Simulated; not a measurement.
Reactions of `CC(N)S`.

Calculated with an electronic-structure code (gas phase, PBE0-D4/def2-TZVP geometries, no zero-point term in ΔE). CBS: MP2 limit from def2 TZ/QZ plus the TZ coupled-cluster correction, frozen cores. This one scheme is used for every species. DFT in def2-TZVPP. Each species was taken in one conformer, which may not be the lowest.

```tsv
reaction	ωB97X-V (kJ/mol)	MP2/CBS(def2) (kJ/mol)	ωB97M-V (kJ/mol)	CCSD(T)/CBS(def2) (kJ/mol)
`CC(N)S` + `BO` → `BOC(N)S` + CH₄	6	17	8	13
`CC(N)S` + `NC(O)(F)F` → `COC(N)(F)F` + `NCS`	52	65	56	58
`CC(N)S` + H–F → `CC(F)S` + NH₃	-10	11	-8	3
`CC(N)S` + CH₃NH₂ → `CC(N)CN` + H₂S	-27	-24	-28	-26
`CC(N)S` + `O[SiH2]N[SiH2]Cl` → `CN([SiH2]O)[SiH2]Cl` + `NCS`	55	63	57	60
`CC(N)S` + ethane → `CCC(C)N` + H₂S	-14	-12	-14	-15
`CC(N)S` + H₂O → `CC(O)S` + NH₃	6	16	7	13
`CC(N)S` + H–F → `NC(F)S` + CH₄	1	29	3	20
```

Largest T1 diagnostic: 0.014, for `BO`.

Wall-clock times of runs on species here: PBE0-D4/def2-TZVP vibrational analysis (16 runs), 0.8 s to 4.3 min each. They ran on 2 to 4 threads of various AMD EPYC, Arm Neoverse and Intel Xeon processors (where recorded). Some shared hosts; development build.
